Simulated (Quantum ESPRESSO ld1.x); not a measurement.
ld1.x (Quantum ESPRESSO 7.5) input

```
 &input
    atom='Th',
    iswitch=1,
    rel=1,
    lsd=1,
    dft='PZ',
    config='[Hg] 6p3',
    verbosity='high',
    prefix='ld1',
    max_out_wfc=37,
    file_charge='ld1.rho',
 /
```

Command: `OMP_NUM_THREADS=1 ld1.x < ld1.in > ld1.out`

It prints:

```
     Program LD1 v.7.5 starts

     --------------------------- All-electron run ----------------------------

     scalar relativistic calculation

     atomic number is 90.00
     dft =PZ   lsd =1 sic =0 latt =0  beta=0.20 tr2=1.0E-14
     Exchange-correlation= PZ
                           (   1   1   0   0   0   0   0)
     mesh =2139 r(mesh) =  99.90206 a.u. xmin = -8.00 dx = 0.00800
     1 Ry =  13.60569312 eV, c = 137.03599908

     n l     nl                  e(Ry)          e(Ha)          e(eV)
     1 0     1S 1( 1.00)   -8089.384406621   -4044.692203311-110061.6817904
     2 0     2S 1( 1.00)   -1504.902792302    -752.451396151 -20475.2455720
     2 1     2P 1( 3.00)   -1260.202742582    -630.101371291 -17145.9317883
     3 0     3S 1( 1.00)    -381.519244534    -190.759622267  -5190.8337616
     3 1     3P 1( 3.00)    -313.241211323    -156.620605661  -4261.8637947
     4 0     4S 1( 1.00)    -100.204151411     -50.102075706  -1363.3469338
     4 1     4P 1( 3.00)     -77.884036944     -38.942018472  -1059.6663058
     3 2     3D 1( 5.00)    -252.075080225    -126.037540113  -3429.6561855
     5 0     5S 1( 1.00)     -26.569122932     -13.284561466   -361.4913332
     5 1     5P 1( 3.00)     -19.724769575      -9.862384788   -268.3691618
     4 2     4D 1( 5.00)     -54.785096879     -27.392548439   -745.3892158
     6 0     6S 1( 1.00)      -8.801374234      -4.400687117   -119.7487969
     5 2     5D 1( 5.00)     -12.364798442      -6.182399221   -168.2316531
     4 3     4F 1( 7.00)     -30.037725784     -15.018862892   -408.6840791
     6 1     6P 1( 3.00)      -6.901772048      -3.450886024    -93.9033925
     1 0     1S 2( 1.00)   -8089.372620508   -4044.686310254-110061.5214322
     2 0     2S 2( 1.00)   -1504.896343107    -752.448171553 -20475.1578262
     2 1     2P 2( 3.00)   -1260.193798573    -630.096899287 -17145.8100989
     3 0     3S 2( 1.00)    -381.511752411    -190.755876206  -5190.7318261
     3 1     3P 2( 3.00)    -313.233084469    -156.616542235  -4261.7532233
     4 0     4S 2( 1.00)    -100.192807774     -50.096403887  -1363.1925957
     4 1     4P 2( 3.00)     -77.871874945     -38.935937473  -1059.5008334
     3 2     3D 2( 5.00)    -252.067440371    -126.033720185  -3429.5522400
     5 0     5S 2( 1.00)     -26.540804244     -13.270402122   -361.1060378
     5 1     5P 2( 3.00)     -19.692647660      -9.846323830   -267.9321208
     4 2     4D 2( 5.00)     -54.771992765     -27.385996382   -745.2109253
     6 0     6S 2( 1.00)      -8.626552089      -4.313276045   -117.3702204
     5 2     5D 2( 5.00)     -12.313531129      -6.156765565   -167.5341258
     4 3     4F 2( 7.00)     -30.024183033     -15.012091516   -408.4998206
     6 1     6P 2( 0.00)      -6.705232922      -3.352616461    -91.2293415

     final scf error:  3.1E-15 reached in  26 iterations

     Etot =  -52847.582849 Ry,  -26423.791425 Ha, -719027.994536 eV
     Total magnetization:    3.00 Bohr mag.

     Ekin =   61660.592873 Ry,   30830.296436 Ha,  838935.104409 eV
     Encl = -132886.060888 Ry,  -66443.030444 Ha,-1808006.964772 eV
     Eh   =   19253.106701 Ry,    9626.553351 Ha,  261951.861442 eV
     Exc  =    -875.221535 Ry,    -437.610767 Ha,  -11907.995615 eV

     normalization and overlap integrals

     s(1S/1S) =  1.000000  <r> =   0.0141  <r2> =    0.0003  r(max) =   0.0085
     s(1S/2S) = -0.051272
     s(1S/3S) = -0.022436
     s(1S/4S) = -0.011362
     s(1S/5S) = -0.005651
     s(1S/6S) = -0.002692
     s(2S/2S) =  1.000000  <r> =   0.0592  <r2> =    0.0042  r(max) =   0.0500
     s(2S/3S) = -0.014722
     s(2S/4S) = -0.007089
     s(2S/5S) = -0.003485
     s(2S/6S) = -0.001656
     s(2P/2P) =  1.000000  <r> =   0.0549  <r2> =    0.0037  r(max) =   0.0426
     s(2P/3P) = -0.011162
     s(2P/4P) = -0.005119
     s(2P/5P) = -0.002405
     s(2P/6P) = -0.001114
     s(3S/3S) =  1.000000  <r> =   0.1528  <r2> =    0.0267  r(max) =   0.1414
     s(3S/4S) = -0.005254
     s(3S/5S) = -0.002482
     s(3S/6S) = -0.001169
     s(3P/3P) =  1.000000  <r> =   0.1566  <r2> =    0.0284  r(max) =   0.1437
     s(3P/4P) = -0.004329
     s(3P/5P) = -0.001955
     s(3P/6P) = -0.000899
     s(4S/4S) =  1.000000  <r> =   0.3318  <r2> =    0.1242  r(max) =   0.3148
     s(4S/5S) = -0.001806
     s(4S/6S) = -0.000829
     s(4P/4P) =  1.000000  <r> =   0.3567  <r2> =    0.1444  r(max) =   0.3356
     s(4P/5P) = -0.001453
     s(4P/6P) = -0.000652
     s(3D/3D) =  1.000000  <r> =   0.1422  <r2> =    0.0236  r(max) =   0.1167
     s(3D/4D) = -0.003183
     s(3D/5D) = -0.001269
     s(5S/5S) =  1.000000  <r> =   0.6957  <r2> =    0.5408  r(max) =   0.6572
     s(5S/6S) = -0.000541
     s(5P/5P) =  1.000000  <r> =   0.7827  <r2> =    0.6872  r(max) =   0.7292
     s(5P/6P) = -0.000416
     s(4D/4D) =  1.000000  <r> =   0.3708  <r2> =    0.1582  r(max) =   0.3383
     s(4D/5D) = -0.001050
     s(6S/6S) =  1.000000  <r> =   1.4609  <r2> =    2.3659  r(max) =   1.3829
     s(5D/5D) =  1.000000  <r> =   0.9213  <r2> =    0.9619  r(max) =   0.8354
     s(4F/4F) =  1.000000  <r> =   0.3700  <r2> =    0.1608  r(max) =   0.2953
     s(6P/6P) =  1.000000  <r> =   1.6889  <r2> =    3.1635  r(max) =   1.5971
     s(1S/1S) =  1.000000  <r> =   0.0141  <r2> =    0.0003  r(max) =   0.0085
     s(1S/2S) = -0.051272
     s(1S/3S) = -0.022436
     s(1S/4S) = -0.011362
     s(1S/5S) = -0.005652
     s(1S/6S) = -0.002723
     s(2S/2S) =  1.000000  <r> =   0.0592  <r2> =    0.0042  r(max) =   0.0500
     s(2S/3S) = -0.014722
     s(2S/4S) = -0.007089
     s(2S/5S) = -0.003485
     s(2S/6S) = -0.001675
     s(2P/2P) =  1.000000  <r> =   0.0549  <r2> =    0.0037  r(max) =   0.0426
     s(2P/3P) = -0.011162
     s(2P/4P) = -0.005119
     s(2P/5P) = -0.002407
     s(2P/6P) = -0.001119
     s(3S/3S) =  1.000000  <r> =   0.1528  <r2> =    0.0267  r(max) =   0.1414
     s(3S/4S) = -0.005254
     s(3S/5S) = -0.002482
     s(3S/6S) = -0.001183
     s(3P/3P) =  1.000000  <r> =   0.1566  <r2> =    0.0284  r(max) =   0.1437
     s(3P/4P) = -0.004329
     s(3P/5P) = -0.001956
     s(3P/6P) = -0.000902
     s(4S/4S) =  1.000000  <r> =   0.3318  <r2> =    0.1242  r(max) =   0.3148
     s(4S/5S) = -0.001806
     s(4S/6S) = -0.000838
     s(4P/4P) =  1.000000  <r> =   0.3567  <r2> =    0.1444  r(max) =   0.3356
     s(4P/5P) = -0.001454
     s(4P/6P) = -0.000654
     s(3D/3D) =  1.000000  <r> =   0.1422  <r2> =    0.0236  r(max) =   0.1167
     s(3D/4D) = -0.003183
     s(3D/5D) = -0.001274
     s(5S/5S) =  1.000000  <r> =   0.6955  <r2> =    0.5405  r(max) =   0.6572
     s(5S/6S) = -0.000547
     s(5P/5P) =  1.000000  <r> =   0.7818  <r2> =    0.6854  r(max) =   0.7292
     s(5P/6P) = -0.000418
     s(4D/4D) =  1.000000  <r> =   0.3707  <r2> =    0.1582  r(max) =   0.3383
     s(4D/5D) = -0.001054
     s(6S/6S) =  1.000000  <r> =   1.4536  <r2> =    2.3452  r(max) =   1.3719
     s(5D/5D) =  1.000000  <r> =   0.9173  <r2> =    0.9527  r(max) =   0.8288
     s(4F/4F) =  1.000000  <r> =   0.3700  <r2> =    0.1607  r(max) =   0.2953
     s(6P/6P) =  1.000000  <r> =   1.6892  <r2> =    3.1699  r(max) =   1.5844

     ------------------------ End of All-electron run ------------------------
```

Run on one thread of a shared host, so times are rough (Intel(R) Xeon(R) Processor @ 2.60GHz): 0.9 s of CPU time, 0.99 s wall, 26 iterations on 2139 mesh points.
